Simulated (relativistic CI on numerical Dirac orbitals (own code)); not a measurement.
**Electric-dipole lines of Cf⁵⁹⁺**

Computed by Dirac-Coulomb-Breit CI, KLI orbitals optimised for each configuration, QED by a radiative potential, unscaled Slater integrals (own radial code, finite nucleus).

Configurations in the expansion (outside the closed core [Ar] 3d10): 4s2 4p6 4d3, 4s2 4p6 4d2 4f, 4s2 4p5 4d4, 4s 4p6 4d4, 4s 4p6 4d3 4f, 4s2 4p6 4d 4f 5s, 4s2 4p6 4d2 5s, 4s2 4p6 4d2 5p, 4s2 4p6 4d2 5d, 4s2 4p5 4d3 5s, 4s2 4p6 4d 4f2, 4s2 4p6 4f3, 4s 4p6 4d 4f3, 4s2 4p6 4f2 5s, 4s2 4p6 4f2 5p, 4s2 4p6 4d 5s2, 4s2 4p6 4f 5s2, 4s 4p6 4d 4f 5s2, 4s2 4p6 5s2 5p. Double excitations out of closed p, d and f shells are left out; levels of such configurations are missing from the list, as are those of other unlisted configurations, and high levels can miss mixing partners. These lack a partner that the ground configuration has and come out too high: 4s2 4p6 4d2 5d, 4s2 4p5 4d3 5s.

| λ vac (nm) | Lower | Upper | A (s⁻¹) | gf | Branching (%) |
| --- | --- | --- | --- | --- | --- |
| 2.9487 | 4s2 4p6 4d3 2D_3/2 [1] | 4s2 4p6 4d2 4f 2F°_5/2 [64] | 5.89e+12 | 4.61e+00 | 98.8 |
| 2.9499 | 4s2 4p6 4d3 4F_5/2 [2] | 4s2 4p6 4d2 4f 4G°_7/2 [135] | 2.74e+12 | 2.86e+00 | 43.2 |
| 2.9552 | 4s2 4p6 4d3 4F_5/2 [2] | 4s2 4p6 4d2 4f 4G°_5/2 [131] | 4.44e+12 | 3.49e+00 | 61.0 |
| 2.9778 | 4s2 4p6 4d3 4P_3/2 [3] | 4s2 4p6 4d2 4f 4G°_5/2 [131] | 2.73e+12 | 2.18e+00 | 37.6 |
| 2.9792 | 4s2 4p6 4d3 2H_9/2 [5] | 4s2 4p6 4d2 4f 2H°_9/2 [138] | 2.34e+12 | 3.11e+00 | 34.2 |
| 2.9801 | 4s2 4p6 4d3 2G_7/2 [6] | 4s2 4p6 4d2 4f 2H°_9/2 [138] | 4.46e+12 | 5.94e+00 | 65.2 |
| 2.9830 | 4s2 4p6 4d3 2D_3/2 [1] | 4s2 4p6 4d2 4f 2D°_3/2 [59] | 4.92e+12 | 2.63e+00 | 99.5 |
| 2.9978 | 4s2 4p6 4d3 2G_7/2 [6] | 4s2 4p6 4d2 4f 4G°_7/2 [135] | 3.33e+12 | 3.59e+00 | 52.6 |
| 2.9987 | 4s2 4p6 4d3 2H_9/2 [5] | 4s2 4p6 4d2 4f 2I°_11/2 [133] | 5.74e+12 | 9.29e+00 | 100.0 |
| 3.0152 | 4s2 4p6 4d3 4F_7/2 [8] | 4s2 4p6 4d2 4f 2F°_7/2 [193] | 2.56e+12 | 2.80e+00 | 45.4 |
| 3.0310 | 4s2 4p6 4d3 2D_5/2 [7] | 4s2 4p6 4d2 4f 2D°_5/2 [144] | 4.26e+12 | 3.52e+00 | 73.7 |
| 3.0380 | 4s2 4p6 4d3 4F_7/2 [8] | 4s2 4p6 4d2 4f 4G°_9/2 [189] | 2.23e+12 | 3.08e+00 | 41.1 |
| 3.0585 | 4s2 4p6 4d3 4F_9/2 [9] | 4s2 4p6 4d2 4f 4G°_11/2 [191] | 2.02e+12 | 3.40e+00 | 53.5 |
| 3.0590 | 4s2 4p6 4d3 2D_5/2 [7] | 4s2 4p6 4d2 4f 2F°_7/2 [141] | 3.52e+12 | 3.95e+00 | 72.2 |
| 3.0639 | 4s2 4p6 4d3 4F_9/2 [9] | 4s2 4p6 4d2 4f 4G°_9/2 [189] | 2.72e+12 | 3.83e+00 | 50.2 |
| 3.0933 | 4s2 4p6 4d3 2F_7/2 [14] | 4s2 4p6 4d2 4f 2G°_9/2 [197] | 3.50e+12 | 5.02e+00 | 85.6 |
| 3.0997 | 4s2 4p6 4d3 2H_11/2 [13] | 4s2 4p6 4d2 4f 2I°_13/2 [192] | 3.60e+12 | 7.26e+00 | 100.0 |
| 3.1396 | 4s2 4p6 4d3 2H_9/2 [5] | 4s2 4p6 4d2 4f 2G°_9/2 [108] | 2.06e+12 | 3.05e+00 | 68.2 |
| 3.3029 | 4s2 4p6 4d3 2H_11/2 [13] | 4s2 4p5 4d4 2G°_9/2 [179] | 3.13e+12 | 5.12e+00 | 85.7 |
| 3.3182 | 4s2 4p6 4d3 4F_9/2 [9] | 4s2 4p5 4d4 4D°_7/2 [176] | 2.34e+12 | 3.08e+00 | 69.0 |

Terms are leading LS components. Brackets give the number of a level in order of energy, since labels repeat. The list gives strong lines, with weight on those to low levels, without lines whose two gauges differ by over a factor of 2.5, among the lowest 200 of 2172 levels, so that lines to higher ones, which can be the strongest, are missing. Levels whose partners in the same complex of configurations lie outside the list can be far off, and so can their lines. Rates are taken at the computed energies, electric ones in the length gauge.

At this charge energies of transitions that change n are usually good to better than 1 %, and those within a shell (Δn = 0) to a few per cent.

LS names give the leading component of a level, which can be under half, so a name can repeat, a term be missing and a line seem to break the LS rules.

Run time: the run behind this took 2.6 s (wall time) on one thread of Arm Neoverse N1. The host was shared with other jobs, which can slow a run.
